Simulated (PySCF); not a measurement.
Choosing a molecule for a target property.

Species are written as SMILES; each is one conformer at its optimised geometry, gas phase, non-relativistic unless stated; the electronic structure was computed with PySCF and density fitting.

The conformers computed, where there is a choice (atom-mapped SMILES and torsion angles):
- `[CH3:1][C:2]#[N+:3][AlH2-:4][O:5][CH3:6]`: N3–Al4–O5–C6 -86°
- `[BH2:1][PH2+:2][BH2-:3][CH3:4]`: B1–P2–B3–C4 64°
- `[CH3:1][Si:2]([PH2:3])([PH2:4])[C@@H:5]1[CH2:6][CH2:7][C@@H:8]1[C:9]#[N:10]`: C1–Si2–C5–C6 -66°, H–P3–Si2–C1 -157°, H–P3–Si2–C1 -63°, H–P4–Si2–C1 162°, H–P4–Si2–C1 67°
- `[BH3-:1][N+:2]#[C:3][CH2:4][O:5][CH:6]=[O:7]`: C3–C4–O5–C6 91°, C4–O5–C6–O7 0°

(1) Wanted: static isotropic polarisability below 78 au (PBE0/def2-SVPD) and dipole moment above 3.9 D (PBE0/def2-SVPD), at PBE0-D3(BJ)/def2-SVP geometries. Which candidate meets both?
A. `P[Si]([C@H]1[C@H](CC1)C#N)(P)C`
B. `CC#[N+][AlH2-][O]C`
C. `[BH3-][N+]#CCOC=O`
D. `B[PH2+][BH2-]C`

(2) Wanted: lowest singlet excitation above 5 eV (TDDFT PBE0/def2-SVPD) and electronic spatial extent ⟨r²⟩ about the centre of nuclear charge below 2000 bohr² (PBE0/def2-SVPD), at PBE0-D3(BJ)/def2-SVP geometries. Which candidate meets both?
A. `[BH3-][N+]#CCOC=O`
B. `CC#[N+][AlH2-][O]C`
C. `B[PH2+][BH2-]C`
D. `P[Si]([C@H]1[C@H](CC1)C#N)(P)C`

## Answers

(1) C. Computed values:
```
                       species  static isotropic polarisability  dipole moment
             [BH3-][N+]#CCOC=O                          74.1 au         6.66 D
                B[PH2+][BH2-]C                          76.4 au         3.71 D
            CC#[N+][AlH2-][O]C                          78.8 au         8.47 D
P[Si]([C@H]1[C@H](CC1)C#N)(P)C                         151.6 au         4.02 D
```

(2) A. Computed values:
```csv
species,lowest singlet excitation,electronic spatial extent ⟨r²⟩ about the centre of nuclear charge
B[PH2+][BH2-]C,4.02 eV,517 bohr²
CC#[N+][AlH2-][O]C,4.87 eV,1145 bohr²
[BH3-][N+]#CCOC=O,5.08 eV,1012 bohr²
P[Si]([C@H]1[C@H](CC1)C#N)(P)C,5.63 eV,2235 bohr²
```

Run times: 4 timed runs behind this (TDDFT PBE0/def2-SVPD; inputs of 13 to 23 atoms) needed 28 s to 4.6 min of wall time each, on one thread of Arm Neoverse V1 (where recorded). Some hosts were shared with other jobs, which can slow a run.
